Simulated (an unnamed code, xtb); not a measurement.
One start, two levels: VOCl3, start shape: seesaw, trans Cl/Cl.

```xyz
5

V      0.3442    -0.2920     0.1231
Cl     1.1404     1.3957     1.8995
Cl    -0.4520    -1.9797    -1.6533
Cl     0.2082     1.6034    -1.6166
O     -1.2409    -0.7274     1.2472
```
Charge 0, spin multiplicity 1.

With GFN2-xTB as run in xtb the first stationary point (minimum) lies 137.9 kcal/mol below the start; the intended bonds are there, in a shape that is tetrahedral; point group C3v.

**Question.** What does PBE-D3(BJ)/def2-TZVP, restricted in the unnamed code give from the same start?

**Answer.** The same connectivity: the first stationary point (minimum) lies 144.1 kcal/mol below the start; the intended bonds are there, in a shape that is tetrahedral; point group C3v.
Distances (Å): V1–Cl2 2.147, V1–Cl3 2.147, V1–Cl4 2.147, V1–O5 1.572; angles (°): Cl2–V1–Cl3 110.6, Cl2–V1–Cl4 110.6, Cl2–V1–O5 108.4, Cl3–V1–Cl4 110.6, Cl3–V1–O5 108.4, Cl4–V1–O5 108.4.  Bonds are judged by distance (1.2 times the sum of covalent radii, 1.32 for bridging hydrogen, 1.5 where pieces are held stiffly; atoms across a flat four-ring of two O, N, S or halogen bridges, and doubly bridged s-block atoms, are not joined).
